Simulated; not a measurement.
Values are calculated unless marked as measured or tabulated.
Cr3+, 21 electrons, occupied as [Ne] 3s2 3p5 3d3 4s1 (not the ground configuration). Level of theory: scalar-relativistic Kohn-Sham, OLYP, spin-polarised, spherical densities, point nucleus; open shells are filled with parallel spins first (a radial shooting solver on a logarithmic mesh with Libxc functionals).

Local quantities along the radius. ELF = 1/(1 + alpha^2) is the electron localisation function; alpha = (tau - tau_W)/tau_unif compares the Pauli kinetic energy density with that of the uniform gas (summed over spins); s = |grad rho|/(2 (3 pi^2)^(1/3) rho^(4/3)) is the reduced gradient. tau is taken from the large components.

r (bohr)    ELF    alpha       s
0.004557  1.000  0.01653  0.4411
0.005179  1.000  0.01712  0.4394
0.005934  1.000  0.01789  0.4390
0.006744  1.000  0.01879  0.4399
0.007665  1.000  0.01989  0.4422
0.008711  1.000  0.02126  0.4458
0.009901  0.999  0.02294  0.4509
0.01134   0.999  0.02519  0.4581
0.01289   0.999  0.02788  0.4667
0.01465   0.999  0.03131  0.4773
0.01665   0.999  0.03574  0.4901
0.01908   0.998  0.04198  0.5064
0.02169   0.998  0.04992  0.5249
0.02465   0.996  0.06076  0.5466
0.02801   0.994  0.07592  0.5722
0.03184   0.991  0.09766  0.6018
0.03648   0.983   0.1321  0.6382
0.04146   0.968   0.1815  0.6765
0.04712   0.938   0.2577  0.7175
0.05355   0.876   0.3764  0.7572
0.06086   0.762   0.5591  0.7881
0.06973   0.583   0.8455  0.7960
0.07925   0.414    1.190  0.7606
0.09007   0.304    1.514  0.6703
0.1024    0.269    1.649  0.5372
0.1164    0.306    1.508  0.4046
0.1333    0.420    1.174  0.3144
0.1515    0.571   0.8661  0.2922
0.1722    0.706   0.6457  0.3186
0.1957    0.792   0.5132  0.3774
0.2224    0.832   0.4496  0.4589
0.2548    0.832   0.4490  0.5669
0.2896    0.780   0.5318  0.6862
0.3292    0.629   0.7681  0.8078
0.3741    0.375    1.290  0.8776
0.4252    0.193    2.045  0.7891
0.4872    0.164    2.261  0.5025
0.5537    0.282    1.596  0.2814
0.6293    0.526   0.9502  0.2413
0.7153    0.715   0.6320  0.3134
0.8129    0.788   0.5182  0.4305
0.9314    0.790   0.5153  0.5810
1.059     0.736   0.5984  0.7478
1.203     0.618   0.7866  0.9408
1.367     0.441    1.125   1.144
1.567     0.275    1.623   1.313
1.78      0.212    1.927   1.370
2.024     0.248    1.741   1.376
2.3       0.383    1.268   1.492
2.614     0.573   0.8631   1.837
2.995     0.734   0.6016   2.496
3.404     0.820   0.4683   3.485
3.869     0.860   0.4032   5.140
4.397     0.866   0.3927   8.171
4.997     0.834   0.4458   14.11
5.725     0.724   0.6175   27.71
6.507     0.493    1.014   57.66

On this mesh the ELF has minima near r = 0.10, 0.49, 1.8 bohr, which separate the shells, and maxima near 0.25 (0.83), 0.93 (0.79), 4.4 (0.87).

Cost: the calculation behind this took 0.2 s of wall time on one thread (processor not recorded).
